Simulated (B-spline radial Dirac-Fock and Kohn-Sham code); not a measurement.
## Muonic X-ray lines of ¹⁵N

Nucleus: ¹⁵N, Fermi distribution (skin thickness 2.3 fm), rms radius 2.6058 fm (measured, Angeli and Marinova 2013).

Input file task.json (cfg lists n, l and occupation; rrms is the nuclear radius in fm):

```json
{"items": [{
  "Z": 7,
  "q": 0,
  "cfg": [[1, 0, 2], [2, 0, 2], [2, 1, 3]],
  "A": 15,
  "rrms": 2.6058,
  "do": "muonic",
  "nuclei": [[15, 15.000109, 2.6058, "measured", "fermi"]]
}]}
```

Launch: `python xray2_run.py task.json out`

The computed values come from a radial finite-basis atomic code: the Dirac equation of a negative muon with reduced mass in the field of a spherical finite nucleus, with the Uehling potential to all orders; nuclear polarisation, deformation, hyperfine structure, self-energy, higher-order vacuum polarisation, relativistic recoil and electron screening are left out.

| transition | energy (keV) | point nucleus, no QED (keV) |
| --- | --- | --- |
| 2p3/2 → 1s1/2 | 102.4 | 102.7 |
| 2p1/2 → 1s1/2 | 102.4 | 102.7 |
| 3p3/2 → 1s1/2 | 121.5 | 121.7 |
| 3d5/2 → 2p3/2 | 19.04 | 19.01 |
| 3d3/2 → 2p1/2 | 19.06 | 19.03 |
| 4f7/2 → 3d5/2 | 6.655 | 6.651 |
| 4f5/2 → 3d3/2 | 6.657 | 6.653 |
| 5g9/2 → 4f7/2 | 3.079 | 3.079 |
| 6h11/2 → 5g9/2 | 1.672 | 1.672 |

The 2p fine-structure splitting is 0.02245 keV, and 2s lies 0.07019 keV above 2p1/2.
